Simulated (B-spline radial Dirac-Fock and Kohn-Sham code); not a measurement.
Model: Dirac-Fock orbitals of the configuration average with a finite nucleus. Program: an atomic code on a B-spline grid.

Question: This computed X-ray form factor belongs to an atom or ion in its tabulated ground configuration. Which?

```
sin θ/λ (Å⁻¹)     f₀
         0.05  7.000
         0.15  6.997
          0.3  6.989
            1  6.884
          1.1  6.860
          1.4  6.775
            3  6.053
            4  5.449
            6  4.179
```

Answer: Am⁸⁸⁺, with 7 electrons in [He] 2s2 2p3. f₀ tends to the number of electrons as s goes to zero, which the first rows give only roughly, and the rate of fall reflects the nuclear charge, 95.

Question: This computed X-ray form factor belongs to an atom or ion in its tabulated ground configuration. Which?

```csv
sin θ/λ (Å⁻¹),f₀
0.1,74.534
0.11,74.235
0.14,73.187
0.48,53.760
0.83,38.034
0.99,33.189
1.41,23.652
1.69,19.395
2.42,13.908
```

Answer: Fr¹¹⁺, with 76 electrons in [Xe] 4f14 5d8. f₀ tends to the number of electrons as s goes to zero, which the first rows give only roughly, and the rate of fall reflects the nuclear charge, 87.

Question: This computed X-ray form factor belongs to an atom or ion in its tabulated ground configuration. Which?

```tsv
sin θ/λ (Å⁻¹)	f₀
0.05	73.708
0.25	67.400
0.3	64.903
0.35	62.221
0.4	59.445
0.5	53.916
1.1	31.277
1.6	21.378
5	5.984
```

Answer: Ac¹⁵⁺, with 74 electrons in [Xe] 4f14 5d6. f₀ tends to the number of electrons as s goes to zero, which the first rows give only roughly, and the rate of fall reflects the nuclear charge, 89.

Question: This computed X-ray form factor belongs to an atom or ion in its tabulated ground configuration. Which?

| sin θ/λ (Å⁻¹) | f₀ |
| --- | --- |
| 0.08 | 15.890 |
| 0.13 | 15.714 |
| 0.31 | 14.489 |
| 0.38 | 13.827 |
| 0.48 | 12.789 |
| 0.59 | 11.609 |
| 1.81 | 5.054 |
| 2.81 | 2.774 |
| 5.48 | 1.117 |

Answer: Ge¹⁶⁺, with 16 electrons in [Ne] 3s2 3p4. f₀ tends to the number of electrons as s goes to zero, which the first rows give only roughly, and the rate of fall reflects the nuclear charge, 32.

Question: This computed X-ray form factor belongs to an atom or ion in its tabulated ground configuration. Which?

| sin θ/λ (Å⁻¹) | f₀ |
| --- | --- |
| 0.08 | 20.978 |
| 0.16 | 20.911 |
| 0.2 | 20.861 |
| 0.41 | 20.426 |
| 1.37 | 15.737 |
| 3.58 | 6.538 |
| 4.55 | 5.299 |
| 5.78 | 4.220 |
| 7.35 | 3.021 |

Answer: W⁵³⁺, with 21 electrons in [Ar] 3d3. f₀ tends to the number of electrons as s goes to zero, which the first rows give only roughly, and the rate of fall reflects the nuclear charge, 74.
